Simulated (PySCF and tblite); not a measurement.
5 regioisomers of C8H5BrO:

```json
{"isomer": "A", "SMILES": "[Br:1][c:2]1[cH:3][cH:4][cH:5][c:6]2[o:7][cH:8][cH:9][c:10]12"}
{"isomer": "B", "SMILES": "[Br:1][c:2]1[cH:3][cH:4][c:5]2[cH:6][cH:7][o:8][c:9]2[cH:10]1"}
{"isomer": "C", "SMILES": "[Br:1][c:2]1[cH:3][cH:4][cH:5][c:6]2[cH:7][cH:8][o:9][c:10]12"}
{"isomer": "D", "SMILES": "[Br:1][c:2]1[cH:3][cH:4][c:5]2[o:6][cH:7][cH:8][c:9]2[cH:10]1"}
{"isomer": "E", "SMILES": "[Br:1][c:2]1[cH:3][c:4]2[cH:5][cH:6][cH:7][cH:8][c:9]2[o:10]1"}
```

Computed spectrum of one of them (conformer average at 298.15 K; GFN1-xTB geometries, energies BP86/pcSseg-1 (IEF-PCM, chloroform) (D3(BJ) added where defined), GIAO shieldings BP86/pcSseg-1 (IEF-PCM, chloroform); references on GFN2-xTB geometries), in ppm: ¹H (against TMS): 8.08 (1H), 8.03 (1H), 7.79 (1H), 7.68 (1H), 7.28 (1H). ¹³C (against TMS): 157.3 (1C), 151.2 (1C), 135.2 (1C), 131.8 (1C), 129.4 (1C), 125.8 (1C), 125.2 (1C), 113.7 (1C). Of the H, only those on carbon are given.

Which isomer is it?

C. Signals are matched in order of shift, without assignment. After a straight-line scaling (slope 0.85 to 1.15) of computed carbon shifts, the largest errors are A 8.9 ppm (at 125.2), B 4.3 ppm (at 125.2), C 0.8 ppm (at 131.8), D 7.5 ppm (at 125.2), E 6.4 ppm (at 125.2). Assigned: ¹H (against TMS): 8.08 (H8, 1H), 8.03 (H5, 1H), 7.79 (H3, 1H), 7.68 (H4, 1H), 7.28 (H7, 1H). ¹³C (against TMS): 157.3 (C10), 151.2 (C8), 135.2 (C6), 131.8 (C3), 129.4 (C4), 125.8 (C2), 125.2 (C5), 113.7 (C7). For comparison, at another level (GFN2-xTB geometries, energies PBE0/pcSseg-1 (D3(BJ) added where defined), GIAO shieldings PBE0/pcSseg-1) the isomers give: A: ¹H (against TMS): 7.78 (H8, 1H), 7.72 (H3, 1H), 7.63 (H5, 1H), 7.55 (H4, 1H), 7.26 (H9, 1H). ¹³C (against TMS): 160.6 (C6), 151.2 (C8), 136.1 (C10), 136.1 (C2), 132.1 (C3), 128.9 (C4), 115.6 (C5), 113.9 (C9). B: ¹H (against TMS): 7.92 (H4, 1H), 7.92 (H10, 1H), 7.73 (H7, 1H), 7.70 (H3, 1H), 7.02 (H6, 1H). ¹³C (against TMS): 160.6 (C9), 151.2 (C7), 138.9 (C2), 133.2 (C5), 132.2 (C3), 126.2 (C4), 120.8 (C10), 113.3 (C6). C: ¹H (against TMS): 7.88 (H5, 1H), 7.83 (H8, 1H), 7.78 (H3, 1H), 7.53 (H4, 1H), 7.07 (H7, 1H). ¹³C (against TMS): 158.4 (C10), 151.4 (C8), 135.4 (C6), 132.9 (C3), 128.8 (C4), 126.2 (C2), 124.9 (C5), 113.9 (C7). D: ¹H (against TMS): 8.11 (H10, 1H), 7.76 (H7, 1H), 7.72 (H3, 1H), 7.68 (H4, 1H), 7.00 (H8, 1H). ¹³C (against TMS): 159.5 (C5), 152.0 (C7), 137.7 (C2), 135.7 (C9), 132.3 (C3), 129.5 (C10), 117.6 (C4), 112.8 (C8). E: ¹H (against TMS): 7.91 (H5, 1H), 7.68 (H8, 1H), 7.60 (H7, 1H), 7.58 (H6, 1H), 7.06 (H3, 1H). ¹³C (against TMS): 161.5 (C9), 152.5 (C2), 134.8 (C4), 128.5 (C6), 128.5 (C7), 124.9 (C5), 116.2 (C8), 115.7 (C3).

Spin–orbit effects of the heavy atoms on shieldings are missing. At a carbon that bears Br the missing effect is some 10 ppm, beside I tens of ppm. Shifts are unscaled: against experiment ¹³C can be off by 15 ppm or more and ¹H by 0.8 ppm.

Run time: the run behind this (15 atoms in its input) took 6.8 min of wall time on one thread of Intel Xeon at 2.8 GHz, with a peak memory of 1.1 GiB. The host was shared with other jobs, which can slow a run.
